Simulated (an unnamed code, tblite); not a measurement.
Removing an electron: GaH2(nPr) (C3H9Ga). Total charge 0; singlet. Geometry: PBE0-D4/def2-SVP. The unnamed code, gas phase; energy differences of separate SCF runs; the oxidised species was run as a doublet alone.

```xyz
13

Ga    0.980    1.941   -1.020
H     0.602    3.383   -0.506
H     2.362    1.739   -1.754
C    -0.217    0.400   -0.695
C     0.148   -0.363    0.584
C    -0.757   -1.559    0.850
H    -0.165   -0.285   -1.560
H    -1.261    0.754   -0.631
H     0.106    0.317    1.455
H     1.195   -0.711    0.531
H    -0.708   -2.284    0.021
H    -0.475   -2.087    1.775
H    -1.809   -1.245    0.950
```

The xTB rows come from tblite.

```json
{"level": "GFN1-xTB", "−HOMO (eV)": "11.17", "vertical IE (eV)": "14.01", "−LUMO (eV)": "5.21", "HOMO–LUMO gap (eV)": "5.96"}
{"level": "r2SCAN-D4/def2-TZVP", "−HOMO (eV)": "6.57", "vertical IE (eV)": "9.34", "−LUMO (eV)": "1.94", "HOMO–LUMO gap (eV)": "4.62"}
{"level": "PBE0-D4/def2-TZVP", "−HOMO (eV)": "7.51", "vertical IE (eV)": "9.49", "−LUMO (eV)": "1.42", "HOMO–LUMO gap (eV)": "6.09"}
```

(1) Estimate the rows for GFN2-xTB, PBE-D4/def2-TZVP.

Answers

(1) 
| level | −HOMO (eV) | vertical IE (eV) | −LUMO (eV) | HOMO–LUMO gap (eV) |
| --- | --- | --- | --- | --- |
| GFN2-xTB | 10.64 | 13.49 | 5.75 | 4.88 |
| PBE-D4/def2-TZVP | 6.33 | 9.30 | 2.24 | 4.09 |

  Raw xTB energy differences between charge states are shifted by several eV; the methods need an empirical correction for them.

Wall times with 13 atoms in the input: PBE-D4/def2-TZVP single point in the unnamed code (2 runs), 1.9 to 2.9 s each on 4 threads; PBE0-D4/def2-TZVP single point in the unnamed code (2 runs), 2.4 to 4.2 s each on 4 threads; r2SCAN-D4/def2-TZVP single point in the unnamed code (2 runs), 3.2 to 7 s each on 4 threads. They ran on Arm Neoverse V2. The hosts were shared, so the times are rough. The unnamed code was a development build.
